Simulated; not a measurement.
Gas-phase electronic energies from the program, PBE0-D4/def2-TZVP geometries. CCSD(T)/CBS adds triple-zeta CCSD(T) − MP2 to the extrapolated MP2 energy (def2 sets, frozen cores). Functionals use def2-TZVPP. B3LYP here is the variant with VWN-RPA as its local correlation; programs differ in this. One conformer a species, not always the lowest.

`F[SiH2]C(F)Cl` → `FC(F)([SiH3])Cl`  (isomerisation)

`F[SiH2]C(F)Cl`:

```xyz
8

F     1.469    1.458   -0.161
Si    0.307    0.531   -0.736
C    -0.237   -0.644    0.655
F    -1.188   -1.502    0.160
Cl   -0.925    0.302    1.991
H     0.855   -0.265   -1.858
H    -0.847    1.362   -1.138
H     0.567   -1.243    1.087
```

`FC(F)([SiH3])Cl`:

Z-matrix (Å, degrees):
```
C
F 1 1.347
Si 1 1.926 2 112.0
F 1 1.347 2 106.7 3 122.9
Cl 1 1.784 2 108.0 3 -121.2
H 3 1.479 1 107.1 2 179.9
H 3 1.482 1 107.5 2 60.0
H 3 1.479 1 107.1 2 -60.0
```

Task: Is it downhill or uphill in electronic energy at CCSD(T)/CBS, and by how much? (Estimate.)

Result: The calculation gave: Uphill: ΔE = +185.4 kJ/mol.

Task: What do these levels give: PBE-D4, r2SCAN-D4, B3LYP-D4, ωB97M-V, PBE, PBE0, CCSD(T)/def2-TZVPP, HF/def2-QZVPP, MP2/def2-QZVPP, HF/CBS(def2), MP2/CBS(def2), CCSD/CBS(def2)? (Best estimate.)

Result: Computed: PBE-D4 161.1, r2SCAN-D4 170.1, B3LYP-D4 176.5, ωB97M-V 174.6, PBE 161.7, PBE0 169.8, CCSD(T)/def2-TZVPP 180.0, HF/def2-QZVPP 191.8, MP2/def2-QZVPP 192.8, HF/CBS(def2) 192.1, MP2/CBS(def2) 194.3, CCSD/CBS(def2) 188.9 kJ/mol.

Largest T1 diagnostic among the species: 0.012.

From PBE to PBE0 (25 % exact exchange), in def2-TZVPP and without D4, ΔE moves by +8.1 kJ/mol.

Wall times of runs on species here (8 atoms): PBE-D4/def2-TZVPP single point (2 runs), 1.9 s each; B3LYP-D4/def2-TZVPP single point (2 runs), 3.5 to 4 s each; B97M-V/def2-TZVPP single point, 7.5 s; wB97M-V/def2-TZVPP single point (2 runs), 8.5 to 9.5 s each; PBE0-D4/def2-TZVP relaxation (2 runs), 20 to 24 s each; CCSD(T)/def2-TZVPP single point (2 runs), 94 to 96 s each. They ran on 4 threads of Arm Neoverse V1 (where recorded). Some hosts were shared, and the program was a development build.
